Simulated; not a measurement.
Program: an electronic-structure code.

Input:

```yaml
crystal:
  periodic: [false, false, false]
  atoms:
    - { symbol: B, position_ang: [0.075565, 0.023948, -0.064161] }
    - { symbol: Cl, position_ang: [-0.013051, -0.003918, 1.81198] }
    - { symbol: F, position_ang: [1.116634, -0.004098, -0.747358] }
    - { symbol: F, position_ang: [0.225565, 0.123948, -0.064161] }
basis:
  gaussian: { orbitals: def2-SVP }
hamiltonian:
  xc: r2scan
  dispersion: d4
md:
  timestep: 1.0
  n_steps: 25
  ensemble: nve
  temperature: 300.0
  initial_velocities: maxwell_boltzmann
  seed: 675512
```

Run as:

```bash
$ dft run input.yaml --threads 1 --pin off --max-ram 2048MiB --backend cpu --events-out ev --progress --plain --runs-dir out
```

Task: What happens when this is run, and what is wrong with the input?

Result: The last atom was typed 0.18 Å from the first. The program accepted the input, but its numbers aren't properties of this system. The run was cut off at its time limit.

```
md step     0: t =     0.00 fs  T =   300.0 K  F+E_penalty+E_count = -17154.61823455 eV  E_kin = 0.077556 eV  conserved = -17154.54067855 eV  (54 SCF iters)
md step     1: t =     1.00 fs  T = 156040538.8 K  F+E_penalty+E_count = -18604.68334381 eV  E_kin = 40339.599745 eV  conserved = 21734.91640150 eV  (712 SCF iters)
Error: SIGTERM received: run cancelled behind 186 evaluations of the mean field
```

Cost: the r2SCAN-D4/def2-SVP dynamics run behind this (4 atoms in its input) was stopped at its time limit after 90 s of wall time on one thread of AMD EPYC 7R43 (Zen 3), with a peak memory of 0.12 GiB. The host was shared, so the time is rough. The program was a development build.
